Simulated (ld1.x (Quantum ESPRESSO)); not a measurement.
**palladium: ultrasoft pseudisation with PBEsol, scalar-relativistic reference atom.**

ld1.x (Quantum ESPRESSO) 7.5 was run on this input:

```
&input
   title='Pd', zed=46., rel=1, dft='PBESOL', iswitch=3,
   config='[Kr] 4d8 5s0 5p0',
   nld=3, rlderiv=1.80, eminld=-10.0, emaxld=5.0, deld=0.04
 /
 &inputp
   pseudotype=3, tm=.true., lloc=-1, rcloc=1.15,
   nlcc=.true., rcore=1.45,
   which_augfun='PSQ', rmatch_augfun=1.10,
   file_pseudopw='Pd.UPF', file_wfcaegen='ae.wfc', file_wfcncgen='nc.wfc', file_beta='beta', file_chi='chi', file_wfcusgen='us.wfc'
 /
6
4S  1  0   2.00   0.00  1.55  1.65  0.0
5S  2  0   0.00   0.00  1.55  1.65  0.0
4P  2  1   6.00   0.00  1.35  1.55  0.0
5P  3  1   0.00   0.00  1.35  1.55  0.0
4D  3  2   8.00   0.00  1.10  1.45  0.0
4D  3  2   0.00   0.20  1.10  1.45  0.0
 &test
   configts(1)='4s2 4p6 4d8 5s0 5p0'
 /
```

Command:

```bash
ld1.x < Pd.in > Pd.out
```

Output (shortened: banner, matrices, multipoles, cross overlaps and the repeated all-electron block are left out):

```
[... start of the log left out ...]
     s(3D/3D) =  1.000000  <r> =   0.3577  <r2> =    0.1527  r(max) =   0.2819
     s(4D/4D) =  1.000000  <r> =   1.3724  <r2> =    2.2540  r(max) =   1.0740
     s(5S/5S) =  1.000000  <r> =   2.5843  <r2> =    7.5230  r(max) =   2.2736
     s(5P/5P) =  1.000000  <r> =   3.1381  <r2> =   11.1233  r(max) =   2.7425

     ------------------------ End of All-electron run ------------------------

     --------------------- Generating US pseudopotential ---------------------

      Generating local potential from pseudized AE potential:
      Matching radius rcloc =   1.1500

      Local pseudo, rcloc= 1.158 Estimated cut-off energy=    18.20 Ry

      Computing core charge for nlcc:

       r > 1.47 : true rho core
       r < 1.47 : rho core = a sin(br)/r    a=   0.01  b=   2.00

      Integrated core pseudo-charge :   0.01
      Wfc-us  4S rcutus= 1.643  Estimated cut-off energy=    20.82 Ry
      Wfc-us  5S rcutus= 1.643  Estimated cut-off energy=    42.56 Ry
      Wfc-us  4P rcutus= 1.563  Estimated cut-off energy=    34.66 Ry
      Wfc-us  5P rcutus= 1.563  Estimated cut-off energy=    63.62 Ry
      Wfc-us  4D rcutus= 1.450  Estimated cut-off energy=    54.57 Ry
      Wfc-us  4D rcutus= 1.450  Estimated cut-off energy=    65.50 Ry

     Q pseudized with Bessel functions
     Expected ecutrho=     404.9810 due to l1=  2   l2=  2

 %%%%%%%%%%%%%%%%%%%%%%%%%%%%%%%%%%%%%%%%%%%%%%%%%%%%%%%%%%%%%%%%%%%%%%%%%%%%%%
     Error in routine chargeps (1):
     negative rho
 %%%%%%%%%%%%%%%%%%%%%%%%%%%%%%%%%%%%%%%%%%%%%%%%%%%%%%%%%%%%%%%%%%%%%%%%%%%%%%

     stopping ...
```

The run stopped because the spherical valence density built from the smooth waves and the augmentation charge turned negative at some radius.

The run took about 0.17 s on one core of a shared server CPU.
